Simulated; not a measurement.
Polarisability of the einsteinium ion Es3+, [Rn] 5f10, at imaginary frequency. Calculated with a radial shooting solver on a logarithmic mesh with Libxc functionals: scalar-relativistic Kohn-Sham, LDA (Slater exchange, Perdew-Wang correlation), spin-unpolarised, spherical densities, finite nucleus; Fermi nuclear charge, rms radius 5.85 fm (estimated from 0.836 A^(1/3) + 0.57 fm). Response by self-consistent Sternheimer equations with the Hartree and adiabatic LDA kernel, the relativistic mass of each level held fixed and spin-orbit coupling left out.

w (hartree)  alpha1(iw) (bohr^3)
0.00266                    7.280
0.0143                     7.278
0.0360                     7.267
0.0697                     7.230
0.118                      7.140
0.186                      6.958
0.280                      6.639
0.413                      6.151
0.605                      5.473
0.892                      4.582
1.35                       3.481
2.12                       2.296
3.59                       1.245
6.94                      0.4962
17.5                      0.1134

Static values: alpha1 = 7.280 bohr^3 (1.079 angstrom^3; uncoupled 16.05). C6 = 51.54, triple-dipole C9 = 253.1 atomic units. One-pole (London) frequency 4 C6 / (3 alpha1^2) = 1.297 hartree, against 1.255 for minus the highest occupied eigenvalue.

Timing: the run behind this took 1.9 s of wall time on one thread (processor not recorded).
